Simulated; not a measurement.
Values are calculated unless marked as measured or tabulated.
Rn14+, configuration [Xe] 4f14 5d4 (the NIST ground configuration).

Level of theory: scalar-relativistic Kohn-Sham, PBEsol, spin-polarised, spherical densities, finite nucleus; open shells are filled with parallel spins first (spin-orbit coupling, left out, can overturn this in heavy ions); Fermi nuclear charge, rms radius 5.6915 fm (a radial shooting solver on a logarithmic mesh with Libxc functionals).

Energy parts (eV):
part                       energy
total                  -638920.80
kinetic                 732276.65
electron-nucleus      -1583785.65
Hartree                 223575.66
exchange-correlation    -10987.46

Orbitals (lengths in bohr, moments of r in powers of bohr):
orbital  occ.  eigenvalue (eV)       <r^4>
1s up       1        -98787.29   2.787e-07
1s down     1        -98787.28   2.787e-07
2s up       1        -18210.32  0.00003938
2s down     1        -18209.56  0.00003938
2p up       3        -15491.49  0.00003376
2p down     3        -15490.84  0.00003376
3s up       1        -4664.322    0.001400
3s down     1        -4663.965    0.001400
3p up       3        -3895.066    0.001598
3p down     3        -3894.680    0.001597
3d up       5        -3156.458    0.001226
3d down     5        -3155.870    0.001226
4s up       1        -1308.884     0.02941
4s down     1        -1308.155     0.02939
4p up       3        -1056.396     0.03976
4p down     3        -1055.689     0.03968
4d up       5        -778.6802     0.05130
4d down     5        -777.8414     0.05104
4f up       7        -475.8304     0.06707
4f down     7        -474.8483     0.06601
5s up       1        -450.5483      0.5368
5s down     1        -446.3514      0.5300
5p up       3        -372.2765      0.8119
5p down     3        -367.4201      0.8061
5d up       4        -281.5285       1.411
5d down     0        -276.3052       1.421

The highest occupied level is 5d up at -281.53 eV. The electron density at the nucleus is 4.088e+06 e/bohr^3 (large components only). Summed over all electrons, <r^2> = 16.11 bohr^2, which gives a Langevin (diamagnetic) susceptibility term of -12.8 x 10^-6 cm^3/mol. Spin moment in Bohr magnetons: 4.

The calculation behind this needed 0.27 s of wall time on one thread (processor not recorded).
